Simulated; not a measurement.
Values are calculated unless marked as measured or tabulated.
Correlation energies from several functionals, in hartree. Species: Am+ [Rn] 5f7 7s1; Lr+ [Rn] 5f14 7s2; Ba+ [Xe] 6s1; Tl3+ [Xe] 4f14 5d10. Code: a radial shooting solver on a logarithmic mesh with Libxc functionals. Model: non-relativistic Kohn-Sham, PBE, spin-polarised, spherical densities, point nucleus. Every spin shell is full or empty, so the densities are truly spherical. Functionals are evaluated on that one density, not self-consistently.

functional,Am+,Lr+,Ba+,Tl3+
PW92,-9.9795,-11.049,-5.3203,-8.3075
VWN5,-10.019,-11.092,-5.3430,-8.3415
PZ,-9.9830,-11.064,-5.3209,-8.3143
Chachiyo,-9.8689,-10.939,-5.2529,-8.2187
PBE,-5.9499,-6.6561,-2.9866,-4.8945
P86,-6.6712,-7.4517,-3.3917,-5.4887
PW91,-6.3732,-7.1183,-3.2262,-5.2509
AM05,-9.4390,-10.468,-4.9644,-7.8356
OP (B88),-5.0441,-5.5963,-2.7271,-4.2396
r2SCAN,-6.0244,-6.7351,-3.0069,-4.9172
B95,-7.4330,-8.3367,-3.6661,-6.0845
Tao-Mo,-5.8346,-6.5381,-2.8890,-4.7870

Run times: 4 timed runs behind this took 0.26 to 0.38 s of wall time each, on one thread (processor not recorded).
